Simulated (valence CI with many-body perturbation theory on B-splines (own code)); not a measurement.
**Sensitivity of CI+MBPT for Ru XXXVIII**

Computed by relativistic CI+MBPT: five valence electrons over a frozen Dirac-Fock core [He], radial functions for each j: 6 s, 6 p, 5 d, 3 f, 1 g, with the one-electron correlation potential Σ1, the two-electron term Σ2, the three-electron term Σ3, Breit, model QED; selected CI, second order for the rest, scaled by the run's own slope (own B-spline code, finite nucleus).

No measured spectrum was set against this ion. As an estimate, large intervals hold to a few tenths of a per cent, small ones and those within an open d or f shell to about a per cent. Among the levels kept, up to 4200 cm⁻¹ of a level comes from second order outside the variational space, and about a tenth of that is noise between levels of different J, which matters for small intervals.

The reference run has the lowest level (2s^2 2p1/2^2 2p3/2) J=3/2 and an ionisation energy of 5323.53 eV. Its largest variational space holds 12691 state functions.

Levels are named by their leading jj configuration (3d3/2^4 stands for four electrons in 3d with j = 3/2), which in mixed levels can hold well under half, so a name can repeat and another be missing. Letters in brackets count levels of one name in rising energy.

Changed runs:
A. scale of Σ1 1 → 0
B. scale of Σ1 1 → 0; scale of Σ2 1 → 0; three-electron term on → off
C. highest l in the core sums 6 → 5
D. Davidson tolerance 2e-05 → 0.03 (bad on purpose)

Excitation energies of the reference run in cm⁻¹, and shifts in cm⁻¹:

```tsv
Level	Reference	A	B	C	D
(2s^2 2p1/2 2p3/2^2) J=3/2	993551	-461	-273	+0.7	0
(2s^2 2p1/2 2p3/2^2) J=5/2	1128030	-471	-315	+0.7	0
(2s^2 2p1/2 2p3/2^2) J=1/2	1310270	-469	-595	+0.6	+0.1
(2s^2 2p3/2^3) J=3/2	2308990	-918	-929	+1.3	0
(2s 2p1/2^2 2p3/2^2) J=5/2	2322230	+1258	+3197	-4.5	0
(2s 2p1/2^2 2p3/2^2) J=1/2	2727240	+1219	+3561	-4.5	-0.2
(2s 2p1/2^2 2p3/2^2) J=3/2	2736030	+1222	+4681	-4.5	+0.1
(2s 2p1/2 2p3/2^3) J=3/2 [a]	3473450	+827	+3203	-3.9	+0.1
(2s 2p1/2 2p3/2^3) J=5/2	3675570	+804	+3437	-3.9	+0.1
(2s 2p1/2 2p3/2^3) J=1/2	3880580	+797	+4890	-3.9	-0.1
(2s 2p1/2 2p3/2^3) J=3/2 [b]	3977140	+809	+5461	-3.9	+0.3
(2s 2p3/2^4) J=1/2	5020470	+350	+4021	-3.3	0
Ionisation energy (eV)	5323.53	-0.30	-0.21	+0.00079	0
```

Run times: 5 timed runs behind this needed 16 to 19 s of wall time each (median 19 s), on one thread of Arm Neoverse V1. The hosts were shared with other jobs.
